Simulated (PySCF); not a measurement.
Excited states between 380 and 750 nm. Vertical TDDFT excitations of isolated species (PySCF; the level stands beside each; core orbitals frozen in the response), one conformer each, no solvent. Atoms past krypton carry core potentials; spin–orbit coupling is left out. Ions are computed without counter-ions or solvent.

1. `CN1C=CN(C)[PH2+]1`
2. `C[SiH2]O[Si@H](C)O`
3. `COC[SiH2]O[SiH3]`
4. `FC(F)C([SiH3])=C=S`
5. `[H][Ag]<-[PH](C)C`
6. `C(=C)SCF`
7. `CC(=S)CF`

Task: For which of them does the calculation put a singlet between 380 and 750 nm?

Result: 4 and 7.

1. (CAM-B3LYP/def2-SVPD on a GFN2-xTB geometry) 332 nm (f 0.003); 239 nm (f 0.018); 210 nm (f 0.140); 203 nm (f 0.025); 197 nm (f 0.008).
2. (CAM-B3LYP/def2-SVPD on a GFN2-xTB geometry) 162 nm (f 0.002); 158 nm (f 0.007); 156 nm (f 0.011); 151 nm (f 0.118); 150 nm (f 0.035).
3. (CAM-B3LYP/def2-SVPD on a GFN2-xTB geometry) 174 nm (f 0.012); 169 nm (f 0.009); 166 nm (f 0.004); 163 nm (f 0.027); 156 nm (f 0.031).
4. (PBE0/def2-SVPD on a GFN2-xTB geometry) 455 nm (f 0.000); 251 nm (f 0.001); 210 nm (f 0.000); 200 nm (f 0.011); 191 nm (f 0.703). S1 lies in the visible range (380 to 750 nm), at 455 nm, dark in the vertical dipole picture (f under 0.0005); light of that wavelength is blue, and its complementary colour is yellow; a Tamm–Dancoff triplet lies at 519 nm, without intensity as long as spin–orbit coupling is left out.
5. (B3LYP/def2-SVPD on a PBE0-D3(BJ)/def2-SVP geometry) 284 nm (f 0.059); 281 nm (f 0.067); 237 nm (f 0.092); 212 nm (f 0.003); 207 nm (f 0.045).
6. (CAM-B3LYP/def2-SVPD on a PBE0-D3(BJ)/def2-SVP geometry) 218 nm (f 0.068); 206 nm (f 0.147); 192 nm (f 0.007); 180 nm (f 0.039); 169 nm (f 0.027).
7. (CAM-B3LYP/def2-SVPD on a PBE0-D3(BJ)/def2-SVP geometry) 474 nm (f 0.000); 224 nm (f 0.210); 198 nm (f 0.071); 191 nm (f 0.001); 182 nm (f 0.037). S1 lies in the visible range (380 to 750 nm), at 474 nm, dark in the vertical dipole picture (f under 0.0005); light of that wavelength is blue, and its complementary colour is yellow; a Tamm–Dancoff triplet lies at 568 nm, without intensity as long as spin–orbit coupling is left out.

Wall-clock times: TDDFT PBE0/def2-SVPD (11 atoms), 11 s; TDDFT B3LYP/def2-SVPD (12 atoms), 50 s; TDDFT CAM-B3LYP/def2-SVPD (5 runs, 10 to 17 atoms), 23 to 76 s each. They ran on one thread of various AMD EPYC and Arm Neoverse processors (where recorded). The times give a sense of scale, and aren't a controlled comparison. Some hosts were shared with other jobs, which can slow a run.
